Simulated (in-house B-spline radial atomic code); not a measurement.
Spin-orbit splittings of orbital energies (j = l + 1/2 less j = l - 1/2) and ratios of mean radii (lower j over upper j) along the 69-electron series, configuration [Xe] 4f14 5d1. Computed with an all-electron radial atomic-structure program (B-spline basis): Dirac-Hartree-Fock, average of the configuration, finite nuclei.

```json
{"ion": "Hf3+", "Z": "72", "splitting of 4d (eV)": "11.235", "radius ratio of 4d": "0.979", "splitting of 4p (eV)": "60.079", "radius ratio of 4p": "0.93882", "splitting of 5d (eV)": "0.50291", "radius ratio of 5d": "0.97832"}
{"ion": "Ta4+", "Z": "73", "splitting of 4d (eV)": "12.114", "radius ratio of 4d": "0.97866", "splitting of 4p (eV)": "64.707", "radius ratio of 4p": "0.93721", "splitting of 5d (eV)": "0.75162", "radius ratio of 5d": "0.97915"}
{"ion": "W5+", "Z": "74", "splitting of 4d (eV)": "13.062", "radius ratio of 4d": "0.97832", "splitting of 4p (eV)": "69.662", "radius ratio of 4p": "0.93562", "splitting of 5d (eV)": "1.0204", "radius ratio of 5d": "0.97977"}
{"ion": "Re6+", "Z": "75", "splitting of 4d (eV)": "14.079", "radius ratio of 4d": "0.97799", "splitting of 4p (eV)": "74.96", "radius ratio of 4p": "0.93402", "splitting of 5d (eV)": "1.3114", "radius ratio of 5d": "0.98021"}
{"ion": "Os7+", "Z": "76", "splitting of 4d (eV)": "15.166", "radius ratio of 4d": "0.97766", "splitting of 4p (eV)": "80.619", "radius ratio of 4p": "0.93242", "splitting of 5d (eV)": "1.6264", "radius ratio of 5d": "0.9805"}
{"ion": "Ir8+", "Z": "77", "splitting of 4d (eV)": "16.326", "radius ratio of 4d": "0.97732", "splitting of 4p (eV)": "86.655", "radius ratio of 4p": "0.93081", "splitting of 5d (eV)": "1.9669", "radius ratio of 5d": "0.98069"}
{"ion": "Pt9+", "Z": "78", "splitting of 4d (eV)": "17.561", "radius ratio of 4d": "0.97698", "splitting of 4p (eV)": "93.088", "radius ratio of 4p": "0.92918", "splitting of 5d (eV)": "2.3345", "radius ratio of 5d": "0.98079"}
{"ion": "Au10+", "Z": "79", "splitting of 4d (eV)": "18.874", "radius ratio of 4d": "0.97663", "splitting of 4p (eV)": "99.937", "radius ratio of 4p": "0.92753", "splitting of 5d (eV)": "2.7306", "radius ratio of 5d": "0.98083"}
{"ion": "Hg11+", "Z": "80", "splitting of 4d (eV)": "20.267", "radius ratio of 4d": "0.97627", "splitting of 4p (eV)": "107.22", "radius ratio of 4p": "0.92585", "splitting of 5d (eV)": "3.1568", "radius ratio of 5d": "0.98082"}
{"ion": "Tl12+", "Z": "81", "splitting of 4d (eV)": "21.743", "radius ratio of 4d": "0.9759", "splitting of 4p (eV)": "114.97", "radius ratio of 4p": "0.92414", "splitting of 5d (eV)": "3.6143", "radius ratio of 5d": "0.98076"}
{"ion": "Pb13+", "Z": "82", "splitting of 4d (eV)": "23.305", "radius ratio of 4d": "0.97552", "splitting of 4p (eV)": "123.19", "radius ratio of 4p": "0.9224", "splitting of 5d (eV)": "4.1047", "radius ratio of 5d": "0.98066"}
{"ion": "Bi14+", "Z": "83", "splitting of 4d (eV)": "24.955", "radius ratio of 4d": "0.97513", "splitting of 4p (eV)": "131.92", "radius ratio of 4p": "0.92063", "splitting of 5d (eV)": "4.6294", "radius ratio of 5d": "0.98054"}
{"ion": "Po15+", "Z": "84", "splitting of 4d (eV)": "26.697", "radius ratio of 4d": "0.97473", "splitting of 4p (eV)": "141.18", "radius ratio of 4p": "0.91882", "splitting of 5d (eV)": "5.1899", "radius ratio of 5d": "0.98038"}
{"ion": "At16+", "Z": "85", "splitting of 4d (eV)": "28.535", "radius ratio of 4d": "0.97432", "splitting of 4p (eV)": "150.99", "radius ratio of 4p": "0.91697", "splitting of 5d (eV)": "5.7878", "radius ratio of 5d": "0.9802"}
{"ion": "Rn17+", "Z": "86", "splitting of 4d (eV)": "30.47", "radius ratio of 4d": "0.9739", "splitting of 4p (eV)": "161.39", "radius ratio of 4p": "0.91508", "splitting of 5d (eV)": "6.4245", "radius ratio of 5d": "0.98"}
{"ion": "Fr18+", "Z": "87", "splitting of 4d (eV)": "32.507", "radius ratio of 4d": "0.97347", "splitting of 4p (eV)": "172.4", "radius ratio of 4p": "0.91316", "splitting of 5d (eV)": "7.1018", "radius ratio of 5d": "0.97978"}
{"ion": "Ra19+", "Z": "88", "splitting of 4d (eV)": "34.65", "radius ratio of 4d": "0.97303", "splitting of 4p (eV)": "184.05", "radius ratio of 4p": "0.91118", "splitting of 5d (eV)": "7.8211", "radius ratio of 5d": "0.97954"}
{"ion": "Ac20+", "Z": "89", "splitting of 4d (eV)": "36.9", "radius ratio of 4d": "0.97258", "splitting of 4p (eV)": "196.39", "radius ratio of 4p": "0.90916", "splitting of 5d (eV)": "8.584", "radius ratio of 5d": "0.97929"}
{"ion": "Th21+", "Z": "90", "splitting of 4d (eV)": "39.263", "radius ratio of 4d": "0.97212", "splitting of 4p (eV)": "209.42", "radius ratio of 4p": "0.9071", "splitting of 5d (eV)": "9.3925", "radius ratio of 5d": "0.97902"}
{"ion": "Pa22+", "Z": "91", "splitting of 4d (eV)": "41.742", "radius ratio of 4d": "0.97165", "splitting of 4p (eV)": "223.21", "radius ratio of 4p": "0.90499", "splitting of 5d (eV)": "10.248", "radius ratio of 5d": "0.97873"}
{"ion": "U23+", "Z": "92", "splitting of 4d (eV)": "44.341", "radius ratio of 4d": "0.97117", "splitting of 4p (eV)": "237.77", "radius ratio of 4p": "0.90283", "splitting of 5d (eV)": "11.152", "radius ratio of 5d": "0.97843"}
{"ion": "Np24+", "Z": "93", "splitting of 4d (eV)": "47.062", "radius ratio of 4d": "0.97068", "splitting of 4p (eV)": "253.17", "radius ratio of 4p": "0.90061", "splitting of 5d (eV)": "12.107", "radius ratio of 5d": "0.97813"}
{"ion": "Pu25+", "Z": "94", "splitting of 4d (eV)": "49.911", "radius ratio of 4d": "0.97018", "splitting of 4p (eV)": "269.42", "radius ratio of 4p": "0.89834", "splitting of 5d (eV)": "13.115", "radius ratio of 5d": "0.9778"}
```

Task: With what power of Z does the column «splitting of 5d (eV)» change over this range?

Result: A fit of the logarithm of its size against log Z from Z = 72 to 94 has slope 11.17. An unscreened hydrogenic electron would give 4 at low Z; screening and relativity both raise the apparent power.

Run times: 23 timed runs behind this needed 0.99 to 2.4 s of wall time each (median 1.6 s), on one thread (processor not recorded).
